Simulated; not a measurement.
C2H3N2, SMILES `C[N+]C#N` (charge 1, multiplicity 1).

Cartesian coordinates (Å):
```xyz
7

C     -0.8309     0.0960    -0.0032
N      0.4497     0.3193     0.4500
C      1.5109    -0.1954    -0.0213
N      2.5678    -0.6089    -0.3670
H     -1.4335    -0.1454     0.9104
H     -0.9788    -0.5783    -0.8418
H     -1.2853     1.1127    -0.1271
```
Charge +1, spin multiplicity 1.

Give the natural occupations of the active orbitals, the CASSCF energy and the corrected energy for the program with frozen-core SC-NEVPT2@CASSCF(2e,2o)/cc-pVTZ // B3LYP-D3(BJ)/def2-TZVP.


* **natural occupations**: 1.87, 0.13
* **CASSCF energy**: -186.0246 Ha
* **corrected energy**: -186.6660 Ha
